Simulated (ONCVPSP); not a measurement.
## Plane-wave convergence, ONCV potential for Br

| Item | Value |
| --- | --- |
| Element | Br (Z = 35) |
| Generator | ONCVPSP 4.0.1 |
| Type | optimised norm-conserving Vanderbilt (ONCV) |
| Functional | PBE |
| Relativity | scalar-relativistic |
| Frozen core | [Ar] 3d10 |
| Valence charge | 7 |
| Reference configuration | 4s2 4p5 |
| Partial waves | 4s: rc 1.20 bohr, ncon 4, nbas 9, qcut 5.3 1/bohr, 3 projectors, debl 2.2 Ha; 4p: rc 1.25 bohr, ncon 4, nbas 8, qcut 7.8 1/bohr, 2 projectors, debl 2 Ha; d scattering state at 0.09 Ha: rc 1.25 bohr, ncon 4, nbas 7, qcut 7.8 1/bohr, 1 projector |
| Local potential | polynomial inside 1.10 bohr (lpopt 5, dvloc0 0 Ha) |
| Core correction | none |

Question: For each optimised wave give the share of its norm inside rc, the residual kinetic energy above qcut (Ha) and the cutoffs (Ha) for errors of 10, 1, 0.1 and 0.01 mHa per electron.

Answer:

| wave | norm inside rc | residual KE | 10 mHa | 1 mHa | 0.1 mHa | 0.01 mHa |
| --- | --- | --- | --- | --- | --- | --- |
| 4s | 0.211 | 1.2e-03 | 9.1 | 23.4 | 155.4 | 203.8 |
| s projector 2 | 0.116 | 5.8e-03 | 12.8 | 18.2 | 144.7 | 219.5 |
| s projector 3 | 0.075 | 2.1e-02 | 15.6 | 21.6 | 124.9 | 268.5 |
| 4p | 0.129 | 6.5e-04 | 4.3 | 28.0 | 116.2 | 142.3 |
| p projector 2 | 0.125 | 2.4e-03 | 19.1 | 57.5 | 165.4 | 210.1 |
| d projector 1 | 0.003 | 1.2e-03 | 11.1 | 31.6 | 98.9 | 118.2 |

The occupied waves need 28 Ha and 155 Ha for 1 and 0.1 mHa. Rows with under 1 % of the norm inside rc give no meaningful cutoff. Note: ghosts flagged at negative energy: s at -239.2 eV, p at -138.9 eV; GHOST(+) flags only above 600 eV. A true bound ghost makes a file unfit for plane-wave use.

Run time: the ONCVPSP run behind this needed 4.5 s of wall time on one thread (processor not recorded).
